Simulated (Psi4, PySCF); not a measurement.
The Psi4 input:
```
memory 2 GB

molecule {
1 1
F    -0.00000000   -0.00000000   -1.21895791
B     0.00000000    0.00000000    0.00000000
F     0.00000000    0.00000000    1.21895791
}

set {
  basis 6-31g**
  freeze_core true
  mp2_type conv
  scf_type pk
  puream true
  d_convergence 1e-8
}

energy('ccsd(t)')
print_variables()
```

Problem. Give the equivalent PySCF input.

Solution. This is not unique; one that fits is 
```python
from pyscf import gto, scf, cc

mol = gto.M(
    atom='''
F    -0.00000000   -0.00000000   -1.21895791
B     0.00000000    0.00000000    0.00000000
F     0.00000000    0.00000000    1.21895791
''',
    basis='6-31g**',
    charge=1,
    verbose=4,
)

mf = scf.RHF(mol)
mf.kernel()

mycc = cc.CCSD(mf, frozen=3)
mycc.kernel()
et = mycc.ccsd_t()
print('E(CCSD(T)) = %.10f' % (mycc.e_tot + et))
```

Both were run: Psi4 gave -223.716097 Eh and PySCF -223.716097 Eh, 0.000 mEh apart.
